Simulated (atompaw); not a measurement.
**PBE PAW (atompaw) dataset for nitrogen, scalar-relativistic all-electron reference.**

```
Element                 : N
Generator               : atompaw 4.2.0.5
Type                    : PAW
Functional              : PBE
Relativity              : scalar-relativistic
Frozen core             : [He]
Valence charge          : 5
Reference configuration : 2s1.75 2p3.25
Partial waves           : 2s (bound): rc 1.25 bohr; 2s channel at -0.8 Ry: rc 1.95 bohr; 2p (bound): rc 1.95 bohr; 2p channel at 2.45 Ry: rc 1.95 bohr
Local potential         : troulliermartins scheme with l = 2 at 0 Ry, radius 1.50 bohr
Core correction         : smooth core density matched at 1.80 bohr
Augmentation charge     : gaussian compensation charge, radius 1.40 bohr; PAW radius 1.95 bohr; waves and projectors: custom rrkj vanderbiltortho
```

Results:

- Cutoffs needed: 18 Ry and 30 Ry (the cutoffs (Ry, on a coarse ladder) from which the occupation-weighted sum of valence levels, in a spherical-Bessel basis at the reference potential, stays within 10 and 1 mRy of its value at 400 Ry)
- Ghost test: no extra level below or beside the all-electron valence levels (s, p, d, f tested) (spherical-Bessel basis up to 400 Ry, 20 bohr box)
- Lowest eigenvalue of the overlap operator: 0.48 (s channel)
- Overlap eigenvalues printed by atompaw (projector basis): 0.0165, 1.93, 948, 8.82e+04
- Share of each valence orbital outside the PAW sphere: 2s 14 %, 2p 23 %

Generation and tests took about 1.1 s on one core of a shared server CPU.
